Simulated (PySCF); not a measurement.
**[Ce(ox)]+ at several levels of theory**

Computed with PySCF 2.14.0 (density fitting, no spin-orbit coupling) at the geometry relaxed with TPSS:

```xyz
7
[Ce(ox)]+ (singlet in the valence; each metal's 4f electrons, 1 of them, lie in its core potential, out of spins and levels)
Ce    0.0000    0.0000   -0.9133
O     1.2761    0.0000    0.7728
O    -1.2761    0.0000    0.7728
C     0.7898    0.0000    2.0762
C    -0.7898    0.0000    2.0762
O     1.4574    0.0000    3.0607
O    -1.4574    0.0000    3.0607
```

| level | basis | state | HOMO (eV) | gap (eV) | charge on Ce1 (e) | population of f-type functions on Ce1 (polarisation alone where 4f lies in the core) | dipole about the centre of mass (D) | largest force component (eV/Å) |
| --- | --- | --- | --- | --- | --- | --- | --- | --- |
| TPSS | Ce lcecp-1-SVP with ECP47, O def2-SVP, C def2-SVP | singlet | -10.48 | 2.43 | 1.52 | 0.07 | 11.64 | 0.01 |
| TPSS | Ce lcecp-1-TZVP with ECP47, O def2-TZVP, C def2-TZVP | singlet | -10.50 | 2.48 | 1.70 | 0.08 | 12.12 | 0.42 |

In the lcecp rows the 4f levels are missing from HOMO and gap, and the state counts the valence alone.

Charges are Mulliken's, which hang on the basis. The relaxation used the grid (50, 194), these runs (75, 302) or, all-electron (x2c bases, spin-free X2C Hamiltonian), (99, 590).

**Question.** Order these levels, in the first row's basis, by the HOMO–LUMO gap they give here, smallest first.
A. revPBE
B. B3LYP
C. TPSSh
D. PBE0

**Answer.** A (2.18 eV), C (3.23 eV), B (3.69 eV), D (4.28 eV).

**Question.** And their other results?

**Answer.** 
```csv
level,state,HOMO (eV),gap (eV),charge on Ce1 (e),population of f-type functions on Ce1 (polarisation alone where 4f lies in the core),dipole about the centre of mass (D),largest force component (eV/Å)
revPBE,singlet,-10.38,2.18,1.47,0.07,11.28,0.35
TPSSh,singlet,-11.05,3.23,1.58,0.07,12.13,0.46
B3LYP,singlet,-11.63,3.69,1.57,0.07,12.30,0.73
PBE0,singlet,-11.90,4.28,1.62,0.07,12.53,1.07
```

In the first row's basis the gap widens with exact exchange: 2.2 to 2.4 eV for revPBE, TPSS (none); 3.2 to 4.3 eV for TPSSh, B3LYP, PBE0 (a fixed share).

No frequency check is given that shows the relaxed geometry to be a minimum. An lcecp potential fixes the number of 4f electrons, so in runs with it no electron can move into or out of that shell.

Run times: 6 timed runs behind this (inputs of 7 atoms) took 5.8 to 32 s of wall time each (median 7.5 s), on 2 threads of Arm Neoverse V2. The hosts were shared, so the times are rough.
